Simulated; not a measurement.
`CB(C)[SiH3]` + HCl → `CB([SiH3])Cl` + CH₄ at 500 K and 1 bar (ligand exchange at a B–C bond).

Isolated molecules relaxed with PBE0-D4/def2-TZVP; ΔE leaves out vibrations. CBS: MP2 limit from def2 TZ/QZ plus the TZ coupled-cluster correction, frozen cores. This one scheme is used for every species.

| species | CCSD(T)/CBS energy (Eh) | H − E (kJ/mol) | S (J/(mol·K)) |
| --- | --- | --- | --- |
| `CB(C)[SiH3]` | -395.38582 | 315.6 | 429.1 |
| HCl | -460.38127 | 32.5 | 201.9 |
| `CB([SiH3])Cl` | -815.34368 | 218.3 | 421.2 |
| CH₄ | -40.46206 | 135.6 | 206.8 |

H − E and S are ideal-gas, rigid-rotor, harmonic terms from PBE0-D4/def2-TZVP, for one conformer and one mirror image of each species. 1 Eh = 2625.50 kJ/mol, R = 8.31446 J/(mol·K).

Q: By hand: ΔE, ΔH, ΔS and ΔG.

A: ΔE = (-815.34368) + (-40.46206) − (-395.38582) − (-460.38127) = -0.03865 Eh = -101.5 kJ/mol. Δ(H − E) = 218.3 + 135.6 − 315.6 − 32.5 = 5.8, so ΔH = -95.7 kJ/mol. ΔS = 421.2 + 206.8 − 429.1 − 201.9 = -3.0 J/(mol·K). ΔG = -95.7 − 500 × (-3.0)/1000 = -94.2 kJ/mol.

Q: By hand: the equilibrium constant, and the temperature at which ΔG would vanish if ΔH and ΔS stayed fixed.

A: log₁₀ K = −ΔG/(RT ln 10) = 9.8. ΔG = 0 at ΔH/ΔS = 31900 K, far beyond where these terms or the molecules hold.

The number of gas molecules stays the same, so ΔS is small and ΔH decides. A doubt of 5 kJ/mol in ΔE shifts log₁₀ K by 0.5 here. Other conformers and mirror images would add mixing entropy, several J/(mol·K) or more a flexible species. Modes under 60 cm⁻¹, often nearly free rotors, make the harmonic entropy too high. These are equilibria of isolated gas molecules and say nothing of rates. Largest T1 diagnostic: 0.012 (customary marks: 0.02 for closed shells, 0.045 for open ones).

Wall times of runs on species here (2 to 13 atoms): PBE0-D4/def2-TZVP relaxation (4 runs), 0.65 s to 4.2 min each; PBE0-D4/def2-TZVP vibrational analysis (4 runs), 1.5 s to 7.9 min each. They ran on 2 to 4 threads of Arm Neoverse V2 (where recorded). Some hosts were shared with other jobs. The program was a development build.
